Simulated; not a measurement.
Reaction (formal exchange of groups at a B–C bond): `BC#CF` + `B/C=C/CF` → `B/C=C(/B)CF` + `C#CF`

Isolated molecules relaxed with PBE0-D4/def2-TZVP; ΔE leaves out vibrations. CBS: MP2 limit from def2 TZ/QZ plus the TZ coupled-cluster correction, frozen cores. This one scheme is used for every species. Double bonds are as drawn, so ΔE can hold a change between cis and trans. DFT in def2-TZVPP. B3LYP here is the variant with VWN-RPA as its local correlation; programs differ in this. One conformer a species, not always the lowest. Close contacts that the SMILES don't draw, and that count in the energies: F···B 1.81 Å in `B/C=C(/B)CF`.

`BC#CF`:

Cartesian coordinates in Å:
```
B 0.816 0.526 0.640
C -0.234 -0.151 -0.184
C -1.081 -0.696 -0.848
F -1.970 -1.268 -1.543
H 1.568 -0.127 1.299
H 0.901 1.716 0.636
```

`B/C=C/CF`:

Z-matrix (Å, degrees):
```
C
F 1 1.373
C 1 1.481 2 112.6
H 1 1.098 2 108.3 3 121.9
H 1 1.098 2 108.3 3 -121.9
C 3 1.341 1 126.3 2 0.0
H 3 1.090 1 114.1 2 -180.0
B 6 1.529 3 120.1 1 180.0
H 6 1.087 3 117.3 1 0.0
H 8 1.199 6 118.8 3 0.0
H 8 1.196 6 122.0 3 -180.0
```

`B/C=C(/B)CF`:

Z-matrix (Å, degrees):
```
B
F 1 1.810
C 1 1.555 2 92.5
H 1 1.200 2 100.7 3 119.7
H 1 1.200 2 100.7 3 -119.7
C 2 1.441 1 109.7 3 0.0
C 3 1.353 1 118.0 2 0.0
H 3 1.087 1 123.8 2 180.0
H 6 1.091 2 105.2 1 -121.9
H 6 1.092 2 105.2 1 121.8
B 7 1.522 3 123.7 1 180.0
H 11 1.199 7 121.8 3 -179.9
H 11 1.196 7 118.7 3 0.0
```

`C#CF`:

```xyz
4

C    -0.118   -0.423    0.477
C     0.099    0.355   -0.400
F     0.331    1.184   -1.335
H    -0.312   -1.116    1.258
```

(1) Is it downhill or uphill in electronic energy at CCSD(T)/CBS, and by how much? (Estimate.)

(2) What do these levels give: PBE, B3LYP, HF/def2-TZVPP, MP2/def2-TZVPP, SCS-MP2/def2-QZVPP, HF/CBS(def2)? (Estimate.)

Largest T1 diagnostic among the species: 0.014.

Results:

(1) The program gave: Uphill: ΔE = +0.32 eV.

(2) The program gave: PBE 0.38, B3LYP 0.48, HF/def2-TZVPP 0.63, MP2/def2-TZVPP 0.32, SCS-MP2/def2-QZVPP 0.37, HF/CBS(def2) 0.63 eV.

In def2-TZVPP, CCSD(T) changes the Hartree–Fock value by −0.32 eV (the triples alone add −0.04 eV) and MP2 changes it by −0.31 eV. The D4 term adds −0.08 eV with B3LYP and −0.04 eV with PBE0; it sums over pairs of atoms, weighted by their polarisabilities, and B3LYP, whose exchange is more repulsive, gets the larger term.

Wall-clock times of runs on species here (4 to 13 atoms): PBE0-D4/def2-TZVPP single point (4 runs), 1.4 to 6.5 s each on 2 to 4 threads; PBE0-D4/def2-TZVP relaxation (4 runs), 7 to 36 s each on 2 to 4 threads; CCSD(T)/def2-QZVPP single point, 16 s on one NVIDIA H100 GPU, with 2 threads; MP2/def2-QZVPP single point (3 runs), 7.5 to 37 s each on 2 to 4 threads; PBE0-D4/def2-TZVP vibrational analysis (2 runs), 20 to 44 s each on 2 threads; CCSD(T)/def2-TZVPP single point (4 runs), 9.1 s to 5.2 min each on 2 to 4 threads. They ran on AMD EPYC 7R13 or Arm Neoverse V1. The hosts and some GPUs were shared with other jobs. The program was a development build.
